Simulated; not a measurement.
Cost and result for the atomization energy of CH₄FInSe, SMILES `C[Se][InH][F]` (8 atoms, 7 bonds).

Charge 0, multiplicity 1. Correlated methods include outer-core shells of In, Se, which these sets cover unevenly. Scalar relativity is left out up to krypton. In: def2 effective core potential. All single points use the PBE0-D4/def2-TZVP geometry. It is one conformer, not always the lowest. Program: an electronic-structure code. All runs use 4 threads of an Arm Neoverse V1 on a shared host. Times are those of one run each, without the atoms' runs, and a repeat can differ threefold. Electronic energies, without spin–orbit coupling; frozen cores. CCSD(T)/CBS adds CCSD(T) − MP2 in def2-TZVPP to the MP2 limit, and its time is that of the two runs behind it. T1 = 0.014. With those shells the extrapolation isn't a true limit.

CCSD(T)/CBS is a level of theory with its own doubt, some kJ/mol a heavy atom from the limit and from the frozen cores, so smaller differences don't rank the functionals.

```tsv
level	functions	wall time
LDA (SPW92)/def2-TZVPP	216	1.3 s
PBE-D4/def2-TZVPP (with forces)	216	2.5 s
PBE0-D4/def2-TZVPP	216	3 s
BHLYP-D4/def2-TZVPP	216	3.5 s
CAM-B3LYP-D4/def2-TZVPP	216	3.9 s
r2SCAN-D4/def2-TZVPP (with forces)	216	5 s
B2PLYP/def2-TZVPP	216	6.5 s
PBE-QIDH/def2-TZVPP	216	6.5 s
CCSD(T)/def2-SVP	106	9 s
ωB97M-V/def2-TZVPP (with forces)	216	14 s
MP2/def2-QZVPP	405	20 s
CCSD(T)/def2-TZVPP	216	3.1 min
CCSD(T)/CBS(def2)	–	3.4 min
```

Problem. What atomization energy does each give, and how far from CCSD(T)/CBS? (Estimate.)

Solution. The program gave:
| level | atomization (kcal/mol) | difference from CCSD(T)/CBS | per bond |
| --- | --- | --- | --- |
| LDA (SPW92)/def2-TZVPP | 680.5 | 84.9 | 12.1 |
| PBE-D4/def2-TZVPP (with forces) | 599.4 | 3.8 | 0.5 |
| PBE0-D4/def2-TZVPP | 587.6 | -8.0 | -1.1 |
| BHLYP-D4/def2-TZVPP | 568.5 | -27.1 | -3.9 |
| CAM-B3LYP-D4/def2-TZVPP | 589.5 | -6.1 | -0.9 |
| r2SCAN-D4/def2-TZVPP (with forces) | 593.5 | -2.1 | -0.3 |
| B2PLYP/def2-TZVPP | 580.6 | -15.0 | -2.1 |
| PBE-QIDH/def2-TZVPP | 584.9 | -10.7 | -1.5 |
| CCSD(T)/def2-SVP | 552.0 | -43.6 | -6.2 |
| ωB97M-V/def2-TZVPP (with forces) | 589.4 | -6.2 | -0.9 |
| MP2/def2-QZVPP | 595.2 | -0.4 | -0.1 |
| CCSD(T)/def2-TZVPP | 577.2 | -18.4 | -2.6 |
| CCSD(T)/CBS(def2) | 595.6 | 0.0 | 0.0 |

From BLYP to BHLYP (50 % exact exchange), in def2-TZVPP and without D4, the atomization energy moves by −14.2 kcal/mol: exact exchange takes away binding that semilocal exchange gives to molecules. In def2-TZVPP, CCSD(T) changes the Hartree–Fock value by +157.4 kcal/mol (the triples alone add +10.4 kcal/mol) and MP2 changes it by +164.5 kcal/mol; breaking electron pairs costs correlation energy, which Hartree–Fock lacks. At CCSD(T), def2-SVP lies −43.6 kcal/mol from the extrapolated value and def2-TZVPP −18.4 kcal/mol: correlation converges slowly with the basis, and small sets miss more of it in the bonded molecule than in its fragments.

Spin–orbit coupling would lower the free In atoms strongly, and the atomization energy with them, by more than many differences here. For some Ge, Se and Sn compounds the MP2-based and the directly extrapolated limit differ by 10 to 25 kJ/mol.
